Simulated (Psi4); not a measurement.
lithium hydride (HLi), singlet, geometry from GFN2-xTB (such geometries of metal compounds can be far from the true shape), atoms displaced at random by about 0.05 Å a coordinate.

The Psi4 input:
```
memory 2 GB

molecule {
0 1
  Li   -0.04138172    0.09577848   -0.34287007
  H     0.07956096    0.03903936    1.09167980
}

set basis cc-pvtz

optimize('pbe')
print_variables()
```

Q: What does this run give for the number of basis functions, total energy at the end of the optimisation, nuclear repulsion energy, dipole moment?

A: 
| Item | Result |
|---|---|
| number of basis functions | 44 |
| total energy at the end of the optimisation | -8.0455 Eh |
| nuclear repulsion energy | 0.9893 Eh |
| dipole moment | 5.61 D |
